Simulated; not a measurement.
The lanthanum ion La2+, configuration [Kr] 4d10 5s2 5p5 5d1 6s1 (not the ground configuration).

Calculated with a radial shooting solver on a logarithmic mesh with Libxc functionals: scalar-relativistic Kohn-Sham, exchange-only LDA, spin-unpolarised, spherical densities, finite nucleus; Fermi nuclear charge, rms radius 4.855 fm.

Energy parts (eV):
| part | energy |
|---|---|
| total | -230742.69 |
| kinetic | 244107.23 |
| electron-nucleus | -557848.65 |
| Hartree | 88184.76 |
| exchange | -5186.03 |

Orbitals (lengths in bohr, moments of r in powers of bohr; r(max) is where P^2 peaks):
orbital  occ.  eigenvalue (eV)      <r^4>   r(max)   <1/r>
1s          2        -38723.56  1.923e-06  0.01609   61.95
2s          2        -6179.195  0.0003195  0.09103   14.26
2p          6        -5543.091  0.0002329  0.07314   13.55
3s          2        -1334.065    0.01315   0.2607   5.162
3p          6        -1130.865    0.01373   0.2550   4.896
3d         10        -837.9557    0.01149   0.2100   4.645
4s          2        -282.1446     0.3403   0.6083   2.153
4p          6        -215.9888     0.4476   0.6353   1.986
4d         10        -120.1902     0.7591   0.6717   1.726
5s          2         -54.5696      10.13    1.397  0.8656
5p          5         -37.5108      18.15    1.565  0.7471
5d          1         -16.3653      81.07    2.074  0.5210
6s          1         -14.4844      303.1    3.328  0.3529

The highest occupied level is 6s at -14.484 eV. Summed over all electrons, <r^2> = 57.07 bohr^2, which gives a Langevin (diamagnetic) susceptibility term of -45.2 x 10^-6 cm^3/mol.

The calculation behind this took 0.12 s (wall time) on one thread (processor not recorded).
